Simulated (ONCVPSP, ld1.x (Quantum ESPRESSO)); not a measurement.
# Hardness and transferability of assorted potentials

Generated with ld1.x 7.5 (TM, RRKJ, ultrasoft, PAW), atompaw 4.2 or ONCVPSP 4.0.1. The cutoff is in Ry: for ld1.x and atompaw files where the sum of valence levels is converged to 10 mRy in a Bessel basis, for ONCV files where the hardest occupied wave has 1 mHa per electron of residual kinetic energy. The error is the largest all-electron minus pseudo excitation energy over each file’s own four to seven test configurations (ionisations up to +4, promotions, holes and added fractions of an electron), all of which were solved. The labels leave out finer settings (local radius, basis sizes, second energies), which also bear on the numbers. Spin-polarised tests are not counted. The rows are a selection from randomly drawn settings: files with unsolved tests, undetermined cutoffs or missed reference levels are left out.

A true bound ghost makes a file unfit for plane-wave use even where its test errors are small: the radial tests pick states by their node count and pass the ghost by.

| element | potential | cutoff (Ry) | largest error (meV) | bound ghosts |
| --- | --- | --- | --- | --- |
| Ne | ONCV, Wu-Cohen, scalar-relativistic, rc 0.50/1.20 (sp), local s, core correction no, reference 2s2 2p6, qcut 15.1/13.5, projectors 0/1 | 201 | +386 | none |
| Ne | ONCV, PBE, scalar-relativistic, rc 0.50/0.80/0.75 (spd), local smoothed, core correction no, reference 2s2 2p6, qcut 14.1/12.3/15.3, projectors 1/2/2 | 1174 | +119 | none |
| Mg | RRKJ, PBEsol, scalar-relativistic, rc 1.90/2.70/2.40 (spd), local s, core correction yes, reference 3s0.5 3p0 | 6 | +30 | none |
| Cl | ONCV, PBE, non-relativistic, rc 1.25/1.35/1.25 (spd), local smoothed, core correction yes, reference 3s2 3p5, qcut 6.3/4.9/9.2, projectors 2/2/3 | 32 | +129 | d |
| I | ONCV, PBE, scalar-relativistic, rc 1.40/1.45/0.95 (spd), local smoothed, core correction yes, reference 4s2 4p6 4d10 5s1.5 5p5.5, qcut 10/11.7/8.9, projectors 2/3/2 | 348 | -528 | none |
| Gd | ONCV, LDA (Perdew-Zunger), scalar-relativistic, rc 2.40/2.30/3.70 (spd), local smoothed, core correction yes, reference 5s2 5p6 5d1 6s1, qcut 6.3/7/4.1, projectors 2/3/2 | 24 | -165 | none |
| Bi | TM, LDA (PZ), scalar-relativistic, rc 1.45/2.40/2.30 (spd), local p, core correction yes, reference 6s2 6p3 | 55 | -826 | d |
| At | ONCV, PBEsol, scalar-relativistic, rc 1.36/1.26/1.88 (spd), local smoothed, core correction no, reference 5s2 5p6 5d10 6s1.75 6p5.25, qcut 9/11.1/9.8, projectors 2/2/1 | 91 | -15 | none |

Task: Fill in the row for Cu: ONCV, BLYP, scalar-relativistic, rc 1.10/1.15/1.40 (spd), local smoothed, core correction yes, reference 3s2 3p6 3d10, qcut 12.7/14.8/10.8, projectors 2/2/1.

Result: cutoff 107 Ry, largest error -214 meV, bound ghosts: none.

Run times: 9 timed runs behind this needed 1.8 to 6.3 s of wall time each (median 3.5 s), on one thread (processor not recorded).
